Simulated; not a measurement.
Values are calculated unless marked as measured or tabulated.
At11+, 74 electrons, occupied as [Xe] 4f14 5d6 (the NIST ground configuration). Level of theory: scalar-relativistic Kohn-Sham, LDA (Slater exchange, VWN5 correlation), spin-polarised, spherical densities, finite nucleus; open shells are filled with parallel spins first (spin-orbit coupling, left out, can overturn this in heavy ions); Fermi nuclear charge, rms radius 5.5391 fm (a radial shooting solver on a logarithmic mesh with Libxc functionals).

Normalised radial functions P(r) = r R(r), r in bohr:

```
   r/bohr * 5s down, o 5p down (the largest magnitude, 1.39, reaches the edge; | marks zero, & curves that meet)
 0.001395                             o  *
 0.001611                             o  *
 0.001845                             o  *
 0.002131                             o   *
 0.002461                             o   *
 0.002842                             o   *
 0.003283                             o   *
 0.003761                             |o   *
 0.004343                             |o   *
 0.005016                             |o   *
 0.005793                             |o   *
 0.006637                             |o   *
 0.007665                             | o  *
 0.008852                             | o  *
  0.01022                             |  o*
  0.01181                             |  &
  0.01353                             | * o
  0.01562                             |*  o
  0.01804                             *    o
  0.02083                           * |     o
  0.02406                         *   |     o
  0.02757                        *    |      o
  0.03184                       *     |      o
  0.03677                      *      |      o
  0.04246                     *       |     o
  0.04904                      *      |    o
  0.05618                        *    |  o
  0.06489                           * o
  0.07494                          o  |*
  0.08654                       o     |    *
  0.09995                     o       |        *
   0.1145                   o         |          *
   0.1322                   o         |          *
   0.1527                      o      |       *
   0.1764                          o  | *
   0.2037                        *    |  o
   0.2334                  *          |       o
   0.2695              *              |            o
   0.3113              *              |             o
   0.3595                   *         |           o
   0.4151                           * |     o
   0.4756                          o  |       *
   0.5493                 o           |                 *
   0.6344         o                   |                        *
   0.7326     o                       |                          *
   0.8394    o                        |                        *
   0.9694       o                     |                   *
    1.119            o                |             *
    1.293                 o           |       *
    1.493                      o      |   *
    1.711                         o   | *
    1.976                           o |*
    2.282                            o*
    2.635                             &
    3.043                             &
    3.486                             &
    4.026                             &
     4.65                             &
```

5s down: eigenvalue -360.42 eV, 4 radial nodes at r = 0.0177, 0.0717, 0.185, 0.425 bohr, <r> = 0.772 bohr, 90 % of the charge inside 1.09 bohr. 5p down: eigenvalue -287.60 eV, 3 radial nodes at r = 0.0662, 0.190, 0.457 bohr, <r> = 0.861 bohr, 90 % of the charge inside 1.22 bohr.

Time and hardware: the calculation behind this took 0.28 s on one thread (processor not recorded).
